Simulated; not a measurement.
Values are calculated unless marked as measured or tabulated.
O3+, configuration [He] 2s2 2p1.

Level of theory: non-relativistic Kohn-Sham, TPSS, spin-unpolarised, spherical densities, point nucleus; meta-GGA in the generalised Kohn-Sham scheme (a radial shooting solver on a logarithmic mesh with Libxc functionals).

Energy parts (eV):
part                     energy
total                 -1937.546
kinetic                1934.183
electron-nucleus      -4278.116
Hartree                 589.769
exchange-correlation   -183.382

Orbitals (lengths in bohr, moments of r in powers of bohr):
1s: occ. 2; eigenvalue (eV) -590.0594; <1/r> 7.644; <r^2> 0.05322
2s: occ. 2; eigenvalue (eV) -79.9605; <1/r> 1.484; <r^2> 1.122
2p: occ. 1; eigenvalue (eV) -64.7748; <1/r> 1.395; <r^2> 1.048

The highest occupied level is 2p at -64.775 eV. Virial ratio -V/T = 2.00174. The density falls to 0.001 e/bohr^3 at r = 2.33 bohr. For comparison, the ionisation energy in NIST's Atomic Spectra Database is 77.414 eV (measured). In exact Kohn-Sham theory the highest level is minus the ionisation energy, but local and semilocal functionals leave it too shallow, through self-interaction and a potential that decays too fast; potentials with the right tail come closer. The electron density at the nucleus is 318.8 e/bohr^3. Summed over all electrons, <r^2> = 3.400 bohr^2, which gives a Langevin (diamagnetic) susceptibility term of -2.69 x 10^-6 cm^3/mol.

Beside tabulated values, note that spin-unpolarised runs miss the spin-polarisation part of the exchange energy of open shells.

Run time: the run behind this took 0.06 s on one thread (processor not recorded).
